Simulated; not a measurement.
The americium ion Am3+, 92 electrons, occupied as [Rn] 5f5.5 6d0.5 (fractional occupations, a model configuration). All-electron calculation, scalar-relativistic Kohn-Sham, BLYP, spin-polarised, spherical densities, point nucleus; open shells are filled with parallel spins first (spin-orbit coupling, left out, can overturn this in heavy ions). Program: a radial shooting solver on a logarithmic mesh with Libxc functionals.

Local quantities along the radius. ELF = 1/(1 + alpha^2) is the electron localisation function; alpha = (tau - tau_W)/tau_unif compares the Pauli kinetic energy density with that of the uniform gas (summed over spins). tau is taken from the large components.

r (bohr)	ELF	alpha
0.0008391	1.000	0.01856
0.001146	1.000	0.02171
0.001566	0.999	0.02644
0.002139	0.999	0.03397
0.002923	0.998	0.04677
0.003993	0.995	0.07047
0.005455	0.986	0.1190
0.007453	0.950	0.2295
0.01018	0.801	0.4978
0.01391	0.479	1.044
0.019	0.336	1.406
0.02596	0.520	0.9599
0.03518	0.730	0.6076
0.04806	0.670	0.7024
0.06566	0.375	1.292
0.08971	0.494	1.012
0.1226	0.704	0.6486
0.1674	0.404	1.215
0.2287	0.457	1.089
0.3125	0.715	0.6311
0.4269	0.405	1.212
0.5832	0.461	1.081
0.7968	0.616	0.7899
1.089	0.412	1.195
1.475	0.553	0.8984
2.015	0.538	0.9267
2.753	0.165	2.247
3.761	0.012	9.012
5.139	0.001	41.80
7.02	0.000	370.2

On this mesh the ELF has minima near r = 0.019, 0.077, 0.19, 0.50, 1.1 bohr, which separate the shells, and maxima near 0.041 (0.74), 0.12 (0.70), 0.31 (0.72), 0.68 (0.63), 1.7 (0.60).

Run time: the calculation behind this needed 0.54 s of wall time on one thread of Arm Neoverse N1. The host was shared with other jobs.
